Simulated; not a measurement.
The numbers below are computed, except where a source is named.
All-electron atom: No85+ in [Ne] 3s2 3p5.

Level of theory: non-relativistic Kohn-Sham, LB94 model potential, spin-polarised, spherical densities, point nucleus; open shells are filled with parallel spins first (spin-orbit coupling, left out, can overturn this in heavy ions); relativity is left out, which matters for an element this heavy (a radial shooting solver on a logarithmic mesh with Libxc functionals).

Energy parts (eV):
part                   energy
kinetic             631926.06
electron-nucleus  -1306914.11
Hartree              49312.17
(The LB94 potential has no energy functional, so no total or exchange-correlation energy is given.)

Orbitals (lengths in bohr, moments of r in powers of bohr):
[
 {"orbital": "1s up", "occ.": "1", "eigenvalue (eV)": "-132684.9", "<r^4>": "2.152e-07", "<1/r>": "101.5"},
 {"orbital": "1s down", "occ.": "1", "eigenvalue (eV)": "-132684.9", "<r^4>": "2.152e-07", "<1/r>": "101.5"},
 {"orbital": "2s up", "occ.": "1", "eigenvalue (eV)": "-29797.68", "<r^4>": "0.00003137", "<1/r>": "24.43"},
 {"orbital": "2s down", "occ.": "1", "eigenvalue (eV)": "-29796.64", "<r^4>": "0.00003138", "<1/r>": "24.43"},
 {"orbital": "2p up", "occ.": "3", "eigenvalue (eV)": "-29248.28", "<r^4>": "0.00001923", "<1/r>": "24.43"},
 {"orbital": "2p down", "occ.": "3", "eigenvalue (eV)": "-29244.54", "<r^4>": "0.00001924", "<1/r>": "24.43"},
 {"orbital": "3s up", "occ.": "1", "eigenvalue (eV)": "-12401.71", "<r^4>": "0.0007741", "<1/r>": "10.37"},
 {"orbital": "3s down", "occ.": "1", "eigenvalue (eV)": "-12391.85", "<r^4>": "0.0007743", "<1/r>": "10.37"},
 {"orbital": "3p up", "occ.": "3", "eigenvalue (eV)": "-12181.31", "<r^4>": "0.0006420", "<1/r>": "10.34"},
 {"orbital": "3p down", "occ.": "2", "eigenvalue (eV)": "-12172.72", "<r^4>": "0.0006417", "<1/r>": "10.35"}
]

The highest occupied level is 3p down at -12172.7 eV. For comparison, the ionisation energy in NIST's Atomic Spectra Database is 12600 eV (theoretical). In exact Kohn-Sham theory the highest level is minus the ionisation energy, but local and semilocal functionals leave it too shallow, through self-interaction and a potential that decays too fast; potentials with the right tail come closer. Summed over all electrons, <r^2> = 0.1783 bohr^2, which gives a Langevin (diamagnetic) susceptibility term of -0.141 x 10^-6 cm^3/mol. The spin density at the nucleus is 1.34 e/bohr^3 (1s -12.17, 2s 20.53, 3s -7.01). The density falls to 0.001 e/bohr^3 at r = 0.43 bohr. The electron density at the nucleus is 7.669e+05 e/bohr^3. Spin moment in Bohr magnetons: 1.

The run behind this took 0.09 s of wall time on one thread (processor not recorded).
